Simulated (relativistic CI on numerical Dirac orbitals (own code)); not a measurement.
**Level scheme of Fm39+**

Computed by Dirac-Coulomb-Breit CI, KLI orbitals optimised for each configuration, a model potential for QED, unscaled Slater integrals (own radial code, finite nucleus).

CI space (outside the closed core [Kr]): 4d¹⁰4f¹⁴5s, 4d¹⁰4f¹⁴5p, 4d¹⁰4f¹⁴5d, 4d¹⁰4f¹³5s², 4d¹⁰4f¹⁴5f, 4d¹⁰4f¹²5s5p², 4d¹⁰4f¹⁴5g, 4d¹⁰4f¹³5s5p, 4d¹⁰4f¹³5p², 4d¹⁰4f¹²5s²5p, 4d¹⁰4f¹²5s5d², 4d¹⁰4f¹³5p5d, 4d¹⁰4f¹³5s5d, 4d¹⁰4f¹⁴6s, 4d¹⁰4f¹²5s²5d, 4d⁹4f¹⁴5s². Levels of other configurations are missing.

The lowest level is 4d¹⁰4f¹⁴5s ²S1/2, with 100 % of that term; Hund's rules for 4d¹⁰4f¹⁴5s give ²S with J = 1/2, in agreement.

```tsv
No.	Configuration	Term	J	E (eV)	%	Next component (%)	jj configuration (%)
1	4d¹⁰4f¹⁴5s	²S	1/2	0.000	100		5s (100)
2	4d¹⁰4f¹⁴5p	²P°	1/2	86.115	100		5p1/2 (100)
3	4d¹⁰4f¹⁴5p	²P°	3/2	215.512	100		5p3/2 (100)
4	4d¹⁰4f¹³5s²	²F°	7/2	252.713	100		4f7/2^7 (100)
5	4d¹⁰4f¹³5s²	²F°	5/2	271.936	100		4f5/2^5 4f7/2^8 (100)
6	4d¹⁰4f¹³5s5p	⁴D	7/2	328.812	33	26 ⁴F	4f7/2^7 5s 5p1/2 (100)
7	4d¹⁰4f¹³5s5p	²G	7/2	334.957	33	27 ⁴D	4f7/2^7 5s 5p1/2 (99)
8	4d¹⁰4f¹³5s5p	²G	9/2	335.056	40	34 ⁴G	4f7/2^7 5s 5p1/2 (100)
9	4d¹⁰4f¹³5s5p	²D	5/2	335.448	37	26 ²F	4f7/2^7 5s 5p1/2 (99)
10	4d¹⁰4f¹⁴5d	²D	3/2	347.193	98	1 4d¹⁰4f¹³5s5p ²D	5d3/2 (98)
11	4d¹⁰4f¹³5s5p	⁴G	5/2	348.277	56	16 ²F	4f5/2^5 4f7/2^8 5s 5p1/2 (100)
12	4d¹⁰4f¹³5s5p	²G	7/2	354.522	42	31 ⁴G	4f5/2^5 4f7/2^8 5s 5p1/2 (99)
13	4d¹⁰4f¹³5s5p	²D	5/2	354.725	30	25 ²F	4f5/2^5 4f7/2^8 5s 5p1/2 (99)
14	4d¹⁰4f¹³5s5p	⁴F	3/2	355.482	46	39 ²D	4f5/2^5 4f7/2^8 5s 5p1/2 (97)
15	4d¹⁰4f¹⁴5d	²D	5/2	371.080	100		5d5/2 (100)
16	4f¹³5p²(1S)	²F°	7/2	426.292	37	18 ⁴F°	4f7/2^7 5p1/2^2 (100)
17	4f¹³5p²(1S)	²F°	5/2	446.107	41	29 ⁴G°	4f5/2^5 4f7/2^8 5p1/2^2 (99)
18	4d¹⁰4f¹³5s5p	⁴G	11/2	458.903	100		4f7/2^7 5s 5p3/2 (100)
19	4d¹⁰4f¹³5s5p	²D	3/2	460.604	72	25 ⁴D	4f7/2^7 5s 5p3/2 (99)
20	4d¹⁰4f¹³5s5p	⁴D	5/2	461.217	39	30 ²F	4f7/2^7 5s 5p3/2 (99)
21	4d¹⁰4f¹³5s5p	²F	7/2	462.177	34	29 ⁴F	4f7/2^7 5s 5p3/2 (100)
22	4d¹⁰4f¹³5s5p	⁴F	9/2	462.319	56	26 ²G	4f7/2^7 5s 5p3/2 (100)
23	4d¹⁰4f¹³5s5p	²D	5/2	472.039	69	19 ²F	4f7/2^7 5s 5p3/2 (99)
24	4d¹⁰4f¹³5s5p	²G	9/2	472.679	71	15 ⁴G	4f7/2^7 5s 5p3/2 (98)
25	4d¹⁰4f¹³5s5p	²F	7/2	475.059	69	15 ²G	4f7/2^7 5s 5p3/2 (99)
26	4d¹⁰4f¹³5s5p	⁴D	1/2	476.665	100		4f5/2^5 4f7/2^8 5s 5p3/2 (100)
27	4d¹⁰4f¹³5s5p	⁴D	3/2	478.732	60	26 ⁴F	4f5/2^5 4f7/2^8 5s 5p3/2 (99)
28	4d¹⁰4f¹³5s5p	²G	9/2	479.822	62	33 ⁴G	4f5/2^5 4f7/2^8 5s 5p3/2 (99)
29	4d¹⁰4f¹³5s5p	⁴F	5/2	481.113	50	19 ⁴D	4f5/2^5 4f7/2^8 5s 5p3/2 (99)
30	4d¹⁰4f¹³5s5p	⁴F	7/2	481.590	31	28 ⁴G	4f5/2^5 4f7/2^8 5s 5p3/2 (100)
31	4d¹⁰4f¹³5s5p	²D	3/2	490.827	73	25 ⁴F	4f5/2^5 4f7/2^8 5s 5p3/2 (99)
32	4d¹⁰4f¹³5s5p	²G	7/2	492.258	70	17 ²F	4f5/2^5 4f7/2^8 5s 5p3/2 (99)
33	4d¹⁰4f¹³5s5p	²F	5/2	494.164	71	12 ⁴G	4f5/2^5 4f7/2^8 5s 5p3/2 (99)
34	4d¹⁰4f¹⁴5f	²F°	5/2	531.896	100		5f5/2 (100)
35	4d¹⁰4f¹⁴5f	²F°	7/2	538.089	100		5f7/2 (100)
36	4f¹³5p²(3P)	⁴F°	9/2	550.596	55	30 ⁴G°	4f7/2^7 5p1/2 5p3/2 (100)
37	4f¹³5p²(3P)	²F°	5/2	551.847	48	29 ⁴F°	4f7/2^7 5p1/2 5p3/2 (99)
38	4f¹³5p²(1D)	²H°	11/2	552.214	65	32 ⁴G°	4f7/2^7 5p1/2 5p3/2 (97)
39	4f¹³5p²(1D)	²P°	3/2	552.248	59	27 ²D°	4f7/2^7 5p1/2 5p3/2 (96)
40	4f¹³5p²(1D)	²D°	5/2	553.452	69	20 ⁴D°	4f7/2^7 5p1/2 5p3/2 (97)
41	4f¹³5p²(3P)	²G°	7/2	553.508	42	21 ⁴D°	4f7/2^7 5p1/2 5p3/2 (99)
42	4f¹³5p²(1D)	²F°	7/2	554.807	54	34 ⁴D°	4f7/2^7 5p1/2 5p3/2 (97)
43	4f¹³5p²(1D)	²G°	9/2	555.614	69	20 ⁴G°	4f7/2^7 5p1/2 5p3/2 (97)
44	4f¹³5p²(3P)	⁴F°	3/2	568.610	75	20 ²D°	4f5/2^5 4f7/2^8 5p1/2 5p3/2 (99)
45	4f¹³5p²(1D)	²P°	1/2	570.955	66	31 ⁴D°	4f5/2^5 4f7/2^8 5p1/2 5p3/2 (97)
46	4f¹³5p²(1D)	²H°	9/2	571.643	61	21 ²G°	4f5/2^5 4f7/2^8 5p1/2 5p3/2 (97)
47	4f¹³5p²(3P)	⁴G°	7/2	571.773	43	31 ²F°	4f5/2^5 4f7/2^8 5p1/2 5p3/2 (100)
48	4f¹³5p²(3P)	⁴G°	5/2	572.211	47	18 ²F°	4f5/2^5 4f7/2^8 5p1/2 5p3/2 (98)
49	4f¹³5p²(1D)	²D°	3/2	573.995	59	33 ⁴D°	4f5/2^5 4f7/2^8 5p1/2 5p3/2 (97)
50	4f¹³5p²(1D)	²G°	7/2	574.409	60	13 ²F°	4f5/2^5 4f7/2^8 5p1/2 5p3/2 (97)
51	4f¹³5p²(1D)	²F°	5/2	575.251	43	24 ²D°	4f5/2^5 4f7/2^8 5p1/2 5p3/2 (97)
52	4f¹²(3H)5p	⁴G°	11/2	592.765	57	22 ²H°	4f7/2^6 5p1/2 (98)
53	4f¹²(3H)5p	²I°	13/2	593.679	44	27 ⁴I°	4f7/2^6 5p1/2 (98)
54	4f¹²(1G)5p	²F°	7/2	594.836	32	32 ⁴D°	4f7/2^6 5p1/2 (100)
55	4f¹²(3F)5p	²G°	9/2	595.465	36	27 ²H°	4f7/2^6 5p1/2 (100)
56	4d¹⁰4f¹³5s5d	⁴P°	5/2	595.588	62	28 ⁴D°	4f7/2^7 5s 5d3/2 (98)
57	4d¹⁰4f¹³5s5d	²H°	9/2	597.859	49	35 ⁴H°	4f7/2^7 5s 5d3/2 (99)
58	4d¹⁰4f¹³5s5d	⁴F°	7/2	599.260	38	27 ⁴D°	4f7/2^7 5s 5d3/2 (99)
59	4d¹⁰4f¹³5s5d	²P°	3/2	599.763	37	21 ⁴D°	4f7/2^7 5s 5d3/2 (95)
60	4d¹⁰4f¹³5s5d	⁴H°	11/2	600.061	46	40 ²H°	4f7/2^7 5s 5d3/2 (95)
61	4f¹²(1D)5p	²D°	3/2	601.711	38	29 ²P°	4f7/2^6 5p1/2 (97)
62	4f¹²(1D)5p	²F°	5/2	601.996	24	17 4d¹⁰4f¹³5s5d ²F°	4f7/2^6 5p1/2 (49)
63	4f¹²(1D)5p	²F°	5/2	602.103	22	15 4d¹⁰4f¹³5s5d ²F°	4f7/2^6 5p1/2 (49)
64	4d¹⁰4f¹³5s5d	⁴G°	9/2	602.435	30	29 ⁴F°	4f7/2^7 5s 5d3/2 (94)
65	4d¹⁰4f¹³5s5d	²G°	7/2	602.953	38	19 ²F°	4f7/2^7 5s 5d3/2 (94)
66	4f¹²(3H)5p	⁴I°	11/2	611.743	52	20 ²I°	4f5/2^5 4f7/2^7 5p1/2 (100)
67	4f¹²(3H)5p	⁴G°	9/2	612.114	32	31 ⁴H°	4f5/2^5 4f7/2^7 5p1/2 (99)
68	4f¹²(1S)5p	²P°	1/2	612.842	51	35 ⁴D°	4f7/2^6 5p1/2 (95)
69	4f¹²(3F)5p	⁴G°	7/2	613.811	31	25 ²G°	4f5/2^5 4f7/2^7 5p1/2 (100)
70	4f¹²(1G)5p	²H°	9/2	614.541	34	27 ²G°	4f5/2^5 4f7/2^7 5p1/2 (99)
```

Energies count from the lowest computed level; ° marks odd parity. Percentages are summed over parent terms; the parents shown are those of the largest component, closed shells are left out there. Filled j subshells are mostly left out of the jj labels.

The mean weight of the leading LS term, summed over parents, in these 70 levels is 57 %, and that of the leading jj configuration (from the same eigenvectors) 97 %, so jj coupling describes them better and the LS labels are nominal.

At this charge energies of transitions that change n are usually good to better than 1 %, and those within a shell (Δn = 0) to a few per cent.

LS names give the leading component of a level, which can be under half, so a name can repeat, a term be missing and a line seem to break the LS rules.

Run time: the calculation behind this took 2.1 s of wall time on one thread (processor not recorded).
